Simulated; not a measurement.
CH₇BGeN₂ (`BN/C=[N]/[GeH3]`). The species carries charge 0 and has multiplicity 1.

```xyz
12

B    -0.505   -0.801    2.303
N    -1.148   -0.541    1.079
C    -0.584   -0.074   -0.109
N     0.637    0.194   -0.241
Ge    1.268    0.806   -1.862
H     0.665   -0.623    2.410
H    -1.189   -1.201    3.198
H    -2.141   -0.700    1.007
H    -1.338    0.029   -0.906
H     2.337   -0.178   -2.358
H     0.108    0.897   -2.884
H     1.890    2.192   -1.638
```

(1) What are the harmonic wavenumbers in cm⁻¹ at PBE0-D4/def2-TZVP (finite differences of forces, unscaled)? (Best estimate.)

(2) Is this a minimum?

(3) Give the ideal-gas thermochemistry at 298.15 K and 1 bar (rigid rotor, harmonic oscillator; point group Cs, symmetry number 1).

(4) And at 400, 500, 600, 800 and 1000 K?

Results:

(1) The program gave: 87, 135, 155, 226, 249, 413, 506, 617, 626, 786, 801, 847, 868, 882, 970, 1009, 1020, 1054, 1197, 1306, 1425, 1501, 1764, 2101, 2168, 2170, 2604, 2715, 2983, 3620.

(2) Yes, all 30 modes are real.

(3) Zero-point energy 220.1 kJ/mol; H(298) − E = 241.6 kJ/mol; entropy 352.4 J/(mol·K), of which translation 169.6, rotation 113.3, vibration 69.5; G(298) − E = 136.6 kJ/mol. Modes under 100 cm⁻¹ are hindered rotations or soft bends, so the harmonic entropy is rough.

(4) 
```
T (K)  H − E (kJ/mol)  S (J/mol/K)  G − E (kJ/mol)
  400           254.5        389.2            98.8
  500           269.4        422.3            58.2
  600           286.2        452.9            14.4
  800           324.2        507.5           -81.8
 1000           366.7        554.9          -188.1
```

Wall-clock times of runs on this molecule (12 atoms): PBE0-D4/def2-TZVP relaxation, 2 min; PBE0-D4/def2-TZVP vibrational analysis, 11 min. They ran on 4 threads of Intel Xeon Platinum 8488C. The hosts were shared, so the times are rough. The program was a development build.
